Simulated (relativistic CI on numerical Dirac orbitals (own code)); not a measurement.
**Level scheme of Pa XXXIX**

These numbers are calculated, not measured: Dirac-Coulomb-Breit CI, orbitals from a KLI potential per configuration, model QED (radiative potential, 1s self-energy scaled to tabulated hydrogen-like ionisation energies), unscaled Slater integrals (own radial code, finite nucleus).

Configuration list (outside the closed core [Ar] 3d10): 4s²4p⁶4d¹⁰4f⁷, 4s²4p⁶4d⁹4f⁸, 4s²4p⁶4d¹⁰4f⁶5s, 4s²4p⁶4d¹⁰4f⁶5p, 4s²4p⁶4d¹⁰4f⁵5s², 4s²4p⁵4d¹⁰4f⁸, 4s4p⁶4d¹⁰4f⁸, 4s²4p⁶4d¹⁰4f⁶6s, 4p⁶4d¹⁰4f⁹. Levels of other configurations are missing.

| No. | Configuration | Term | J | E (cm⁻¹) | % | Next component (%) | jj configuration (%) |
| --- | --- | --- | --- | --- | --- | --- | --- |
| 41 | 4s²4p⁶4d¹⁰4f⁷ | ⁶G° | 9/2 | 248973 | 22 | 17 ⁴H° | 4f5/2^4 4f7/2^3 (82) |
| 42 | 4s²4p⁶4d¹⁰4f⁷ | ⁶F° | 5/2 | 253260 | 30 | 17 ⁴F° | 4f5/2^4 4f7/2^3 (68) |
| 43 | 4s²4p⁶4d¹⁰4f⁷ | ⁶P° | 7/2 | 254397 | 16 | 16 ²G° | 4f5/2^3 4f7/2^4 (48) |
| 44 | 4s²4p⁶4d¹⁰4f⁷ | ²I° | 11/2 | 256352 | 23 | 21 ⁶G° | 4f5/2^4 4f7/2^3 (80) |
| 45 | 4s²4p⁶4d¹⁰4f⁷ | ⁴G° | 7/2 | 257098 | 30 | 16 ⁴H° | 4f5/2^4 4f7/2^3 (79) |
| 46 | 4s²4p⁶4d¹⁰4f⁷ | ²K° | 15/2 | 258502 | 23 | 20 ²L° | 4f5/2^4 4f7/2^3 (94) |
| 47 | 4s²4p⁶4d¹⁰4f⁷ | ⁶F° | 3/2 | 260010 | 37 | 22 ⁶G° | 4f5/2^4 4f7/2^3 (70) |
| 48 | 4s²4p⁶4d¹⁰4f⁷ | ⁴I° | 15/2 | 260272 | 31 | 21 ⁴K° | 4f5/2^4 4f7/2^3 (91) |
| 49 | 4s²4p⁶4d¹⁰4f⁷ | ⁴I° | 13/2 | 261095 | 22 | 16 ⁴H° | 4f5/2^4 4f7/2^3 (81) |
| 50 | 4s²4p⁶4d¹⁰4f⁷ | ⁴L° | 17/2 | 261349 | 31 | 20 ²L° | 4f5/2^4 4f7/2^3 (72) |
| 51 | 4s²4p⁶4d¹⁰4f⁷ | ²H° | 9/2 | 264276 | 29 | 24 ⁴I° | 4f5/2^4 4f7/2^3 (85) |
| 52 | 4s²4p⁶4d¹⁰4f⁷ | ⁴L° | 19/2 | 266954 | 28 | 25 ²M° | 4f5/2^4 4f7/2^3 (89) |
| 53 | 4s²4p⁶4d¹⁰4f⁷ | ⁴I° | 13/2 | 269522 | 36 | 34 ²I° | 4f5/2^4 4f7/2^3 (91) |
| 54 | 4s²4p⁶4d¹⁰4f⁷ | ⁴H° | 11/2 | 269787 | 27 | 16 ⁴I° | 4f5/2^4 4f7/2^3 (79) |
| 55 | 4s²4p⁶4d¹⁰4f⁷ | ⁴H° | 9/2 | 270158 | 24 | 19 ⁴G° | 4f5/2^4 4f7/2^3 (84) |
| 56 | 4s²4p⁶4d¹⁰4f⁷ | ⁴G° | 7/2 | 270862 | 19 | 19 ⁶G° | 4f5/2^4 4f7/2^3 (73) |
| 57 | 4s²4p⁶4d¹⁰4f⁷ | ⁴L° | 17/2 | 271682 | 30 | 22 ⁴K° | 4f5/2^4 4f7/2^3 (89) |
| 58 | 4s²4p⁶4d¹⁰4f⁷ | ⁴L° | 13/2 | 273004 | 19 | 18 ⁴H° | 4f5/2^4 4f7/2^3 (76) |
| 59 | 4s²4p⁶4d¹⁰4f⁷ | ⁴D° | 1/2 | 273785 | 77 | 17 ²P° | 4f5/2^4 4f7/2^3 (66) |
| 60 | 4s²4p⁶4d¹⁰4f⁷ | ⁴D° | 3/2 | 274522 | 50 | 19 ⁴F° | 4f5/2^4 4f7/2^3 (52) |
| 61 | 4s²4p⁶4d¹⁰4f⁷ | ⁴G° | 9/2 | 277803 | 30 | 21 ⁶D° | 4f5/2^3 4f7/2^4 (74) |
| 62 | 4s²4p⁶4d¹⁰4f⁷ | ⁴H° | 7/2 | 279202 | 22 | 17 ⁴F° | 4f5/2^4 4f7/2^3 (67) |
| 63 | 4s²4p⁶4d¹⁰4f⁷ | ⁴G° | 5/2 | 281847 | 39 | 32 ²F° | 4f5/2^4 4f7/2^3 (68) |
| 64 | 4s²4p⁶4d¹⁰4f⁷ | ⁴G° | 11/2 | 285916 | 22 | 16 ⁴K° | 4f5/2^4 4f7/2^3 (62) |
| 65 | 4s²4p⁶4d¹⁰4f⁷ | ²L° | 17/2 | 291234 | 26 | 20 ⁴L° | 4f5/2^3 4f7/2^4 (51) |
| 66 | 4s²4p⁶4d¹⁰4f⁷ | ⁴G° | 7/2 | 291414 | 28 | 25 ²G° | 4f5/2^4 4f7/2^3 (67) |
| 67 | 4s²4p⁶4d¹⁰4f⁷ | ⁴D° | 5/2 | 292137 | 41 | 23 ⁴P° | 4f5/2^4 4f7/2^3 (86) |
| 68 | 4s²4p⁶4d¹⁰4f⁷ | ⁴G° | 11/2 | 293321 | 18 | 18 ⁴H° | 4f5/2^3 4f7/2^4 (65) |
| 69 | 4s²4p⁶4d¹⁰4f⁷ | ⁴L° | 19/2 | 293563 | 46 | 27 ⁴N° | 4f5/2^3 4f7/2^4 (61) |
| 70 | 4s²4p⁶4d¹⁰4f⁷ | ²I° | 13/2 | 294129 | 21 | 19 ²K° | 4f5/2^4 4f7/2^3 (71) |
| 71 | 4s²4p⁶4d¹⁰4f⁷ | ⁶P° | 5/2 | 295223 | 26 | 18 ⁴G° | 4f5/2^3 4f7/2^4 (66) |
| 72 | 4s²4p⁶4d¹⁰4f⁷ | ⁴K° | 15/2 | 297032 | 29 | 29 ⁴L° | 4f5/2^4 4f7/2^3 (80) |
| 73 | 4s²4p⁶4d¹⁰4f⁷ | ²I° | 13/2 | 301904 | 31 | 22 ⁶I° | 4f5/2^3 4f7/2^4 (66) |
| 74 | 4s²4p⁶4d¹⁰4f⁷ | ⁴G° | 9/2 | 304681 | 25 | 25 ⁴F° | 4f5/2^4 4f7/2^3 (72) |
| 75 | 4s²4p⁶4d¹⁰4f⁷ | ²Q° | 23/2 | 306974 | 54 | 43 ⁴N° | 4f5/2^3 4f7/2^4 (97) |
| 76 | 4s²4p⁶4d¹⁰4f⁷ | ⁶D° | 3/2 | 308939 | 25 | 18 ⁶G° | 4f5/2^3 4f7/2^4 (72) |
| 77 | 4s²4p⁶4d¹⁰4f⁷ | ²L° | 15/2 | 308993 | 24 | 23 ²K° | 4f5/2^3 4f7/2^4 (58) |
| 78 | 4s²4p⁶4d¹⁰4f⁷ | ²F° | 7/2 | 309033 | 18 | 16 ²G° | 4f5/2^3 4f7/2^4 (49) |
| 79 | 4s²4p⁶4d¹⁰4f⁷ | ⁴K° | 17/2 | 310252 | 32 | 26 ⁴L° | 4f5/2^4 4f7/2^3 (65) |
| 80 | 4s²4p⁶4d¹⁰4f⁷ | ⁴I° | 9/2 | 315821 | 33 | 23 ²G° | 4f5/2^3 4f7/2^4 (44) |
| 81 | 4s²4p⁶4d¹⁰4f⁷ | ⁴N° | 21/2 | 317123 | 49 | 41 ²N° | 4f5/2^3 4f7/2^4 (89) |
| 82 | 4s²4p⁶4d¹⁰4f⁷ | ⁴I° | 11/2 | 319646 | 22 | 19 ⁴K° | 4f5/2^4 4f7/2^3 (58) |
| 83 | 4s²4p⁶4d¹⁰4f⁷ | ²Q° | 25/2 | 319757 | 100 |  | 4f5/2^3 4f7/2^4 (100) |
| 84 | 4s²4p⁶4d¹⁰4f⁷ | ⁶F° | 1/2 | 320340 | 48 | 21 ²P° | 4f5/2^3 4f7/2^4 (70) |
| 85 | 4s²4p⁶4d¹⁰4f⁷ | ⁴F° | 3/2 | 320834 | 28 | 25 ²D° | 4f5/2^4 4f7/2^3 (59) |

Energies count from the lowest computed level; ° marks odd parity. Filled j subshells are mostly left out of the jj labels.

The mean weight of the leading LS term, summed over parents, in these 45 levels is 32 %, and that of the leading jj configuration (from the same eigenvectors) 73 %, so jj coupling describes them better and the LS labels are nominal.

At this charge energies of transitions that change n are usually good to better than 1 %, and those within a shell (Δn = 0) to a few per cent. Terms inside the open d or f shell come out 10 to 20 % too wide with unscaled integrals.

LS names give the leading component of a level, which can be under half, so a name can repeat, a term be missing and a line seem to break the LS rules.

Cost: the run behind this took 16 s of wall time on one thread (processor not recorded).
